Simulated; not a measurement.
All-electron atom: the samarium ion Sm4+ in [Xe] 4f4. Calculated with a radial shooting solver on a logarithmic mesh with Libxc functionals: scalar-relativistic Kohn-Sham, exchange-only PBE, spin-polarised, spherical densities, finite nucleus; open shells are filled with parallel spins first (spin-orbit coupling, left out, can overturn this in heavy ions); Fermi nuclear charge, rms radius 5.0819 fm.

Local quantities along the radius. ELF = 1/(1 + alpha^2) is the electron localisation function; alpha = (tau - tau_W)/tau_unif compares the Pauli kinetic energy density with that of the uniform gas (summed over spins). tau is taken from the large components.

r (bohr)    ELF    alpha
0.001611  0.999  0.02533
0.002131  0.999  0.02729
0.00282   0.999  0.03058
0.003701  0.999  0.03578
0.004897  0.998  0.04463
0.006428  0.996  0.05942
0.008505  0.992  0.08749
0.01116   0.980   0.1420
0.01477   0.934   0.2651
0.01954   0.769   0.5485
0.02565   0.467    1.068
0.03394   0.325    1.440
0.04455   0.468    1.067
0.05895   0.701   0.6534
0.07737   0.726   0.6143
0.1024    0.478    1.044
0.1355    0.350    1.364
0.1778    0.622   0.7796
0.2352    0.744   0.5870
0.3088    0.394    1.240
0.4086    0.286    1.582
0.5363    0.711   0.6371
0.7096    0.646   0.7402
0.9388    0.320    1.459
1.232     0.472    1.058
1.63      0.733   0.6028
2.14      0.602   0.8133
2.832     0.159    2.303
3.717     0.006    12.61
4.918     0.000    178.3

On this mesh the ELF has minima near r = 0.034, 0.14, 0.36, 0.94 bohr, which separate the shells, and maxima near 0.068 (0.74), 0.24 (0.74), 0.62 (0.73), 1.6 (0.73).

Cost: the calculation behind this took 0.22 s on one thread of Arm Neoverse V2. The host was shared with other jobs, which can slow a run.
